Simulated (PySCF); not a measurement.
Match each property card to its molecule.

Structures:
1. `C=C(Cl)O/C=C/O[SiH3]`
2. `C=NC(C)(C)CF`
3. `Fc1cccc2nsnc12`
4. `CC#CC#CC#N`

Card P (geometry GFN2-xTB):
- Rotational constants A, B, C: 2.845, 2.535, 1.943 GHz
- Static isotropic polarisability (PBE0/def2-SVPD): 69.9 au
- Lowest singlet excitation (TDDFT PBE0/def2-SVPD): 4.82 eV (257 nm, f = 0.002)
- Lowest triplet excitation (Tamm–Dancoff) (TDA PBE0/def2-SVPD): 3.99 eV
- 13C chemical shifts (computed TMS as zero) by class (GIAO PBE0/pcSseg-1): 154.1 (1 C), 91.4 (1 C), 64.1 (1 C), 23.5 (2 C) ppm

Card Q (geometry GFN2-xTB):
- Rotational constants A, B, C: 159.167, 0.789, 0.789 GHz
- Static isotropic polarisability (wB97X-D/def2-SVPD): 90.9 au
- Lowest triplet excitation (Tamm–Dancoff) (TDA wB97X-D/def2-SVPD): 3.27 eV
- Point group: C3v
- Lowest singlet excitation (TDDFT wB97X-D/def2-SVPD): 3.97 eV (312 nm, f = 0.000)
- Dipole moment (wB97X-D/def2-SVPD): 6.50 D
- HOMO energy (wB97X-D/def2-SVPD): -9.50 eV

Card R (geometry GFN2-xTB):
* Rotational constants A, B, C: 3.142, 0.602, 0.514 GHz
* Static isotropic polarisability (PBE0/def2-SVPD): 101.7 au
* 13C chemical shifts (computed TMS as zero) by class (GIAO PBE0/pcSseg-1): 156.5 (1 C), 140.6 (1 C), 133.9 (1 C), 93.7 (1 C) ppm
* HOMO energy (PBE0/def2-SVPD): -6.29 eV
* Point group: C1
* Dipole moment (PBE0/def2-SVPD): 0.65 D

Card S (geometry GFN2-xTB):
* Rotational constants A, B, C: 2.156, 1.119, 0.737 GHz
* Static isotropic polarisability (wB97X-D/def2-SVPD): 99.6 au
* Lowest triplet excitation (Tamm–Dancoff) (TDA wB97X-D/def2-SVPD): 2.63 eV
* HOMO energy (wB97X-D/def2-SVPD): -8.89 eV
* Dipole moment (wB97X-D/def2-SVPD): 2.17 D

Species are written as SMILES; each is one conformer at its optimised geometry, gas phase, non-relativistic unless stated; the electronic structure was computed with PySCF and density fitting. NMR classes are plain means over equivalent atoms (diastereotopic ones count apart unless rotation or inversion swaps them), as if these changed places fast.

Task: Which card belongs to which structure?

Result: P = 2, Q = 4, R = 1, S = 3. What ties each card to its structure:
- 1 (card R), C4H7ClO2Si, monoisotopic mass 150.0 u, 8 heavy atoms: 4 C in 4 classes; the least shielded carbon (156.5 ppm) is a vinylic C–Cl carbon; an asymmetric top with C = 0.514 GHz, the lowest such constant on the cards; polarisability 101.7 au for 78 electrons; dipole 0.65 D.
- 2 (card P), C5H10FN, monoisotopic mass 103.1 u, 7 heavy atoms: 5 C in 4 classes; the least shielded carbon (154.1 ppm) is an imine carbon; an asymmetric top with C = 1.943 GHz, the highest such constant on the cards; polarisability 69.9 au for 56 electrons.
- 3 (card S), C6H3FN2S, monoisotopic mass 154.0 u, 10 heavy atoms: an asymmetric top with C = 0.737 GHz; polarisability 99.6 au for 78 electrons; dipole 2.17 D.
- 4 (card Q), C6H3N, monoisotopic mass 89.0 u, 7 heavy atoms: point group C3v; a prolate symmetric top with C = 0.789 GHz; polarisability 90.9 au for 46 electrons; dipole 6.50 D.

Wall-clock times: PBE0/pcSseg-1 NMR shielding (2 runs, 15 to 17 atoms), 45 to 55 s each; TDDFT wB97X-D/def2-SVPD (2 runs, 10 to 13 atoms), 15 s to 1.7 min each; TDDFT PBE0/def2-SVPD (2 runs, 15 to 17 atoms), 77 to 84 s each. They ran on one thread of various AMD EPYC, Arm Neoverse and Intel Xeon processors (where recorded). Each time covers all that its run computed. Some hosts were shared, so the times are rough.
